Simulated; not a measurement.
The numbers below are computed, except where a source is named.
The einsteinium ion Es48+, 51 electrons, occupied as [Kr] 4d10 4f5 (the NIST ground configuration).

Level of theory: non-relativistic Kohn-Sham, r2SCAN, spin-polarised, spherical densities, point nucleus; open shells are filled with parallel spins first (spin-orbit coupling, left out, can overturn this in heavy ions); meta-GGA in the generalised Kohn-Sham scheme; relativity is left out, which matters for an element this heavy (a radial shooting solver on a logarithmic mesh with Libxc functionals).

Energy parts (eV):
part                       energy
total                  -791144.16
kinetic                 791058.59
electron-nucleus      -1759779.45
Hartree                 188526.58
exchange-correlation    -10949.88

Orbitals (lengths in bohr, moments of r in powers of bohr; r(max) is where P^2 peaks):
| orbital | occ. | eigenvalue (eV) | <1/r> | r(max) | <r> |
|---|---|---|---|---|---|
| 1s up | 1 | -119242.7 | 98.43 | 0.01014 | 0.01527 |
| 1s down | 1 | -119242.7 | 98.43 | 0.01014 | 0.01527 |
| 2s up | 1 | -22790.50 | 23.43 | 0.05473 | 0.06370 |
| 2s down | 1 | -22789.86 | 23.43 | 0.05473 | 0.06370 |
| 2p up | 3 | -22163.41 | 23.47 | 0.04234 | 0.05369 |
| 2p down | 3 | -22162.99 | 23.47 | 0.04234 | 0.05368 |
| 3s up | 1 | -7436.746 | 9.371 | 0.1467 | 0.1565 |
| 3s down | 1 | -7419.171 | 9.385 | 0.1466 | 0.1564 |
| 3p up | 3 | -7131.622 | 9.326 | 0.1373 | 0.1481 |
| 3p down | 3 | -7115.893 | 9.340 | 0.1371 | 0.1480 |
| 3d up | 5 | -6565.230 | 9.261 | 0.1068 | 0.1280 |
| 3d down | 5 | -6554.343 | 9.274 | 0.1067 | 0.1278 |
| 4s up | 1 | -3289.808 | 4.574 | 0.3075 | 0.3137 |
| 4s down | 1 | -3277.261 | 4.558 | 0.3078 | 0.3143 |
| 4p up | 3 | -3144.743 | 4.514 | 0.3025 | 0.3098 |
| 4p down | 3 | -3131.565 | 4.497 | 0.3028 | 0.3106 |
| 4d up | 5 | -2879.822 | 4.404 | 0.2867 | 0.2987 |
| 4d down | 5 | -2864.909 | 4.386 | 0.2872 | 0.2996 |
| 4f up | 5 | -2533.654 | 4.236 | 0.2334 | 0.2718 |
| 4f down | 0 | -2514.391 | 4.226 | 0.2339 | 0.2727 |

The highest occupied level is 4f up at -2533.7 eV. Summed over all electrons, <r^2> = 2.742 bohr^2, which gives a Langevin (diamagnetic) susceptibility term of -2.17 x 10^-6 cm^3/mol. The spin density at the nucleus is -8.50 e/bohr^3 (1s 0.01, 2s -4.24, 3s -26.10, 4s 21.83). Spin moment in Bohr magnetons: 5. For comparison, the ionisation energy in NIST's Atomic Spectra Database is 2490 eV (theoretical). In exact Kohn-Sham theory the highest level is minus the ionisation energy, but local and semilocal functionals leave it too shallow, through self-interaction and a potential that decays too fast; potentials with the right tail come closer. The electron density at the nucleus is 7.016e+05 e/bohr^3.

Time and hardware: the run behind this took 0.19 s (wall time) on one thread (processor not recorded).
